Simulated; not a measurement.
Program: an electronic-structure code. Geometries: PBE0-D4/def2-TZVP. ΔE: electronic, gas phase. CCSD(T)/CBS adds triple-zeta CCSD(T) − MP2 to the extrapolated MP2 energy (def2 sets, frozen cores). Elements past krypton have def2 core potentials. For Br, Sn outer-core shells are correlated without core-valence functions, which leaves a few kJ/mol of doubt a bond. Scalar relativity is left out up to krypton. Each species was taken in one conformer, which may not be the lowest.

Reaction (redistribution): `[CH3][SnH]([OH])[OH]` + `FB(Cl)Br` → `[CH3][Sn]([OH])([OH])[F]` + `ClBBr`

| species | CCSD(T)/CBS(def2) energy (Eh) |
| --- | --- |
| `[CH3][SnH]([OH])[OH]` | -406.08036 |
| `FB(Cl)Br` | -3157.81685 |
| `[CH3][Sn]([OH])([OH])[F]` | -505.32137 |
| `ClBBr` | -3058.55678 |

Task: Work out ΔE.

Result: ΔE = (-505.32137) + (-3058.55678) − (-406.08036) − (-3157.81685) = 0.01906 Eh = +50.0 kJ/mol.

Largest T1 diagnostic among the species: 0.014.

From PBE to PBE0 (25 % exact exchange), in def2-TZVPP and without D4, ΔE moves by +4.5 kJ/mol. Leaving LDA and LC-ωPBE aside and taking each functional with its dispersion term where it has one, the values, not all of them listed here, spread over 12.7 kJ/mol, from BLYP-D4 to B97M-V. LDA lies +18.4 kJ/mol from PBE without D4.

Wall times of runs on species here (4 to 10 atoms): BLYP-D4/def2-TZVPP single point (4 runs), 1 to 2.2 s each; CCSD(T)/def2-TZVPP single point (4 runs), 6.5 s to 5.5 min each. They ran on 2 to 4 threads of Arm Neoverse V1 (where recorded). Some hosts were shared, and the program was a development build.
